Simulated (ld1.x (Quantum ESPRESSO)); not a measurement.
## Pseudopotential generation for U (Z = 92): TM, LDA (PZ), scalar-relativistic.

| Item | Value |
| --- | --- |
| Element | U |
| Generator | ld1.x (Quantum ESPRESSO) 7.5 |
| Type | norm-conserving Troullier–Martins (Kleinman–Bylander form) |
| Functional | LDA (PZ) |
| Relativity | scalar-relativistic |
| Frozen core | [Xe] 4f14 5d10 |
| Valence charge | 14 |
| Reference configuration | 5f3 6s2 6p6 6d0 7s0 7p0 (charge +3) |
| Partial waves | 6s (bound): rc 2.65 bohr; 6p (bound): rc 1.70 bohr; 6d (bound, empty): rc 3.80 bohr; 5f (bound): rc 1.40 bohr |
| Local potential | all-electron potential smoothed inside 1.70 bohr (lloc = -1) |
| Core correction | none |

All-electron outer shells of the reference configuration (LDA (PZ), scalar-relativistic, ld1.x):

| shell | level (eV) | outermost node (bohr) | outermost maximum (bohr) |
| --- | --- | --- | --- |
| 5p | -229.91 | 0.41 | 0.71 |
| 5d | -121.75 | 0.43 | 0.80 |
| 6s | -70.80 | 0.78 | 1.34 |
| 6p | -45.74 | 0.89 | 1.61 |
| 5f | -25.96 | 0.44 | 1.05 |
| 6d | -22.45 | 1.07 | 2.21 |
| 7s | -21.95 | 1.71 | 3.01 |
| 7p | -15.83 | 2.09 | 3.73 |

Calculated quality:

- Cutoffs needed: 110 Ry and 140 Ry (the cutoffs (Ry, on a coarse ladder) from which the occupation-weighted sum of valence levels, in a spherical-Bessel basis at the reference potential, stays within 10 and 1 mRy of its value at 400 Ry)
- Ghost test: ghost states, extra bound levels that the all-electron valence spectrum of the same l lacks: s at -69.6 eV, p at -16.2 eV; a true bound ghost makes a file unfit for plane-wave use (spherical-Bessel basis up to 400 Ry, 20 bohr box)
- Configuration tests: 8 of 9 tests not solved or not reliable; not counted: 5f3 6s2 6p6 6d1 7s2 7p0 (solver errors, printed error -1333 eV); 5f4 6s2 6p6 6d1 7s0 7p0 (solver errors, printed error -1189 eV); 5f3 6s2 6p6 6d0 7s2 7p0 (solver errors, printed error -1135 eV); 5 more

Generation and tests took about 12 s on one core of a shared server CPU.
